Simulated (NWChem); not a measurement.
|  | SMILES | formula | geometry optimised at |
|---|---|---|---|
| A | [Si](S)F | SiHSF, singlet | PBE0/def2-SVP |
| B | [O]=[Mo](=[O])=[O] | MoO3 | PBE0/def2-SVP |
| C | [SiH]Cl | SiHCl, singlet | PBE0/def2-SVP |
| D | Cl[Si]Cl | SiCl2, singlet | PBE0/def2-SVP |

Q: Rank by vertical ionisation energy (ΔSCF), lowest first, as NWChem gives it at PBE0/def2-SVP; def2 core potentials past Kr. Flexible species stand in one conformer each, which need not be the lowest.

A: C (9.35 eV), A (9.61 eV), D (9.98 eV), B (11.55 eV)
